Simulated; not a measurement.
Ts, configuration [Rn] 5f14 6d10 7s2 7p5 (a chosen configuration; the ground configuration is not known). Calculated with a radial shooting solver on a logarithmic mesh with Libxc functionals: Dirac Kohn-Sham, BLYP, spin-unpolarised, spherical densities, finite nucleus; open shells fill j = l - 1/2 first; Fermi nuclear charge, rms radius 6.13 fm (estimated from 0.836 A^(1/3) + 0.57 fm).

Normalised radial functions P(r) = r R(r) (large component), r in bohr:

| r | 7s1/2 | 7p1/2 |
|---|---|---|
| 0.002518 | 0.0929 | 0.0456 |
| 0.002955 | 0.0917 | 0.0509 |
| 0.003468 | 0.0883 | 0.0567 |
| 0.00407 | 0.0822 | 0.0632 |
| 0.004776 | 0.0731 | 0.0702 |
| 0.005604 | 0.0604 | 0.0776 |
| 0.006577 | 0.0439 | 0.0852 |
| 0.007718 | 0.0234 | 0.0928 |
| 0.00913 | -0.0022 | 0.0999 |
| 0.01071 | -0.0295 | 0.1052 |
| 0.01257 | -0.0583 | 0.1079 |
| 0.01475 | -0.0860 | 0.1067 |
| 0.01731 | -0.1095 | 0.1000 |
| 0.02032 | -0.1246 | 0.0862 |
| 0.02384 | -0.1266 | 0.0638 |
| 0.02798 | -0.1114 | 0.0323 |
| 0.03284 | -0.0764 | -0.0074 |
| 0.03853 | -0.0225 | -0.0524 |
| 0.04522 | 0.0443 | -0.0966 |
| 0.05307 | 0.1117 | -0.1310 |
| 0.06227 | 0.1620 | -0.1448 |
| 0.07367 | 0.1749 | -0.1264 |
| 0.08645 | 0.1341 | -0.0725 |
| 0.1014 | 0.0413 | 0.0109 |
| 0.119 | -0.0819 | 0.1045 |
| 0.1397 | -0.1925 | 0.1768 |
| 0.1639 | -0.2382 | 0.1937 |
| 0.1924 | -0.1819 | 0.1340 |
| 0.2258 | -0.0277 | 0.0059 |
| 0.2649 | 0.1664 | -0.1464 |
| 0.3109 | 0.3053 | -0.2541 |
| 0.3649 | 0.3018 | -0.2544 |
| 0.4282 | 0.1313 | -0.1266 |
| 0.5025 | -0.1413 | 0.0873 |
| 0.5944 | -0.3944 | 0.3039 |
| 0.6975 | -0.4708 | 0.4008 |
| 0.8186 | -0.3294 | 0.3344 |
| 0.9606 | -0.0123 | 0.1161 |
| 1.127 | 0.3679 | -0.1859 |
| 1.323 | 0.6853 | -0.4806 |
| 1.552 | 0.8558 | -0.6920 |
| 1.822 | 0.8611 | -0.7828 |
| 2.138 | 0.7389 | -0.7574 |
| 2.509 | 0.5530 | -0.6479 |
| 2.944 | 0.3636 | -0.4973 |
| 3.455 | 0.2097 | -0.3439 |
| 4.087 | 0.1012 | -0.2081 |
| 4.796 | 0.0432 | -0.1146 |
| 5.628 | 0.0155 | -0.0555 |
| 6.605 | 0.0045 | -0.0232 |
| 7.751 | 0.0011 | -0.0082 |
| 9.096 | 0.0002 | -0.0024 |
| 10.67 | 0.0000 | -0.0005 |

7s1/2: eigenvalue -23.320 eV, 6 radial nodes at r = 0.00901, 0.0408, 0.107, 0.231, 0.464, 0.966 bohr, <r> = 1.89 bohr, 90 % of the charge inside 2.71 bohr. 7p1/2: eigenvalue -11.977 eV, 5 radial nodes at r = 0.0319, 0.0995, 0.227, 0.472, 1.02 bohr, <r> = 2.22 bohr, 90 % of the charge inside 3.26 bohr.

Run time: the run behind this took 0.28 s on one thread of Arm Neoverse N1. The host was shared with other jobs, which can slow a run.
